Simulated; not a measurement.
A set of 12 reactions (substitution), with CCSD(T)/CBS values in kJ/mol:

```tsv
reaction	ΔE
`CC(O)([SiH3])Cl` + `[NH2][GeH2][Cl]` → `C[NH][GeH2][Cl]` + `OC([SiH3])Cl`	56.7
`[CH3][Ga]([F])[Br]` + H₂S → CH₃SH + `[F][GaH][Br]`	63.2
`B[SiH](C)OC` + `O[SiH]1C=N1` → `CO[SiH]1C=N1` + `B[SiH2]OC`	106.6
`C[SiH](N)CO` + NH₃ → `C[SiH](N)CN` + H₂O	-18.4
`C=C[SiH2][NH][GeH3]` + `OB(O)O` → `C=COB(O)O` + `[SiH3][NH][GeH3]`	75.9
`C[O][Ta]([NH2])([F])=[S]` + `B[NH][GeH3]` → `B[N](C)[GeH3]` + `[NH2][Ta]([OH])([F])=[S]`	-13.3
`CCC[SiH3]` + `CBN` → `CBNC[SiH3]` + `CC`	38.9
`CCCC(=O)CCC` + `OBCCl` → `COBCCl` + `CCCC(=O)CC`	66.1
`CCCCOC(C)=O` + CH₃OH → `COCCOC(C)=O` + `CC`	39.0
`CC(C)(C)C1C=CC=C1` + `[OH][Ga]([F])[Cl]` → `CC(C)(C)[O][Ga]([F])[Cl]` + `C1=CCC=C1`	25.1
`[SiH3][CH]1[GaH][Se]1` + H–F → `F[CH]1[GaH][Se]1` + SiH₄	119.4
`CCCCOC(C)=O` + H₂S → `CCCS` + `COC(C)=O`	21.2
```

Computed with an electronic-structure code on PBE0-D4/def2-TZVP structures; ΔE is electronic, products minus reactants. CBS: MP2 limit from def2 TZ/QZ plus the TZ coupled-cluster correction, frozen cores. This one scheme is used for every species. Functionals use def2-TZVPP. B3LYP here is the variant with VWN-RPA as its local correlation; programs differ in this. def2 core potentials past Kr. For Br, Ga, Ge, Se, Ta outer-core shells are correlated without core-valence functions, which leaves a few kJ/mol of doubt a bond. Scalar relativity is left out up to krypton. Each species was taken in one conformer, which may not be the lowest.

Problem. Give the mean, mean absolute and largest difference (level minus CCSD(T)/CBS, kJ/mol) for: PBE-D4, r2SCAN-D4, PBE0-D4, ωB97M-V, B3LYP, HF/def2-TZVPP, MP2/def2-TZVPP, SCS-MP2/def2-TZVPP, CCSD/def2-TZVPP, CCSD(T)/def2-TZVPP, HF/def2-QZVPP, MP2/def2-QZVPP, MP2/CBS(def2), CCSD/CBS(def2). (An estimate is asked.)

Solution. The calculation gave: 
```csv
level,mean,mean absolute,largest
PBE-D4,-6.0,7.5,-27.4
r2SCAN-D4,-4.3,6.5,-24.7
PBE0-D4,-3.7,4.5,-15.3
ωB97M-V,-3.1,4.2,-17.7
B3LYP,-9.7,12.8,-37.2
HF/def2-TZVPP,-9.4,12.8,-24.8
MP2/def2-TZVPP,3.1,3.5,12.2
SCS-MP2/def2-TZVPP,-1.2,2.8,-5.2
CCSD/def2-TZVPP,-1.9,3.3,-7.9
CCSD(T)/def2-TZVPP,-1.3,2.6,-7.2
HF/def2-QZVPP,-9.5,12.9,-24.7
MP2/def2-QZVPP,3.8,4.9,14.0
MP2/CBS(def2),4.4,6.0,17.0
CCSD/CBS(def2),-0.6,1.0,-2.5
```

The largest T1 diagnostic in the set is 0.020, for `[NH2][Ta]([OH])([F])=[S]` (customary mark 0.02).

CCSD(T)/CBS is a level of theory with its own doubt, and the functionals carry their triple-zeta basis error, so these figures describe this set and don't rank the functionals.

Wall-clock times of runs on species here (2 to 23 atoms): PBE-D4/def2-TZVPP single point (45 runs), 0.2 to 12 s each on 2 to 4 threads, plus one NVIDIA H100 GPU for 8 of the runs; B97M-V/def2-TZVPP single point (40 runs), 0.45 to 16 s each on 2 to 4 threads, plus one NVIDIA H100 GPU for 8 of the runs; MP2/def2-QZVPP single point (36 runs), 3.7 to 52 s each on 2 to 4 threads, plus one NVIDIA H100 GPU for 9 of the runs; PBE0-D4/def2-TZVP vibrational analysis (34 runs), 0.8 s to 4.1 min each on 2 to 4 threads, plus one NVIDIA H100 GPU for 3 of the runs. They ran on various AMD EPYC, Arm Neoverse and Intel Xeon processors (where recorded). Some hosts and some GPUs were shared with other jobs. The program was a development build.
